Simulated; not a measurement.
Values are calculated unless marked as measured or tabulated.
La+, configuration [Kr] 4d10 5s2 5p4 5d2 6p2 (not the ground configuration).

Level of theory: scalar-relativistic Kohn-Sham, LDA (Slater exchange, Perdew-Wang correlation), spin-polarised, spherical densities, point nucleus; open shells are filled with parallel spins first (spin-orbit coupling, left out, can overturn this in heavy ions) (a radial shooting solver on a logarithmic mesh with Libxc functionals).

Energy parts (eV):
| part | energy |
|---|---|
| total | -230887.24 |
| kinetic | 244177.30 |
| electron-nucleus | -558139.07 |
| Hartree | 88412.94 |
| exchange-correlation | -5338.40 |

Orbitals (lengths in bohr, moments of r in powers of bohr; r(max) is where P^2 peaks):
| orbital | occ. | eigenvalue (eV) | r(max) | <r^4> |
|---|---|---|---|---|
| 1s up | 1 | -38728.28 | 0.01609 | 1.923e-06 |
| 1s down | 1 | -38728.12 | 0.01609 | 1.923e-06 |
| 2s up | 1 | -6179.312 | 0.09102 | 0.0003194 |
| 2s down | 1 | -6179.129 | 0.09102 | 0.0003194 |
| 2p up | 3 | -5542.738 | 0.07314 | 0.0002328 |
| 2p down | 3 | -5542.532 | 0.07314 | 0.0002328 |
| 3s up | 1 | -1333.432 | 0.2607 | 0.01314 |
| 3s down | 1 | -1333.229 | 0.2607 | 0.01314 |
| 3p up | 3 | -1130.133 | 0.2550 | 0.01372 |
| 3p down | 3 | -1129.915 | 0.2550 | 0.01372 |
| 3d up | 5 | -837.2330 | 0.2099 | 0.01149 |
| 3d down | 5 | -837.0055 | 0.2100 | 0.01148 |
| 4s up | 1 | -281.2010 | 0.6081 | 0.3399 |
| 4s down | 1 | -280.7596 | 0.6082 | 0.3390 |
| 4p up | 3 | -214.9997 | 0.6351 | 0.4472 |
| 4p down | 3 | -214.5327 | 0.6352 | 0.4445 |
| 4d up | 5 | -119.1760 | 0.6714 | 0.7580 |
| 4d down | 5 | -118.5854 | 0.6713 | 0.7439 |
| 5s up | 1 | -53.3871 | 1.394 | 9.795 |
| 5s down | 1 | -50.9006 | 1.385 | 9.638 |
| 5p up | 3 | -36.1014 | 1.557 | 17.09 |
| 5p down | 1 | -33.4257 | 1.548 | 17.09 |
| 5d up | 2 | -14.2588 | 2.022 | 71.59 |
| 5d down | 0 | -11.6468 | 2.032 | 81.39 |
| 6p up | 2 | -7.9062 | 3.949 | 634.8 |
| 6p down | 0 | -6.2752 | 4.110 | 872.1 |

The highest occupied level is 6p up at -7.906 eV. The configuration is held as typed, so some empty levels lie below it. Summed over all electrons, <r^2> = 86.71 bohr^2, which gives a Langevin (diamagnetic) susceptibility term of -68.7 x 10^-6 cm^3/mol. The density falls to 0.001 e/bohr^3 at r = 5.45 bohr.

The calculation behind this took 0.24 s of wall time on one thread (processor not recorded).
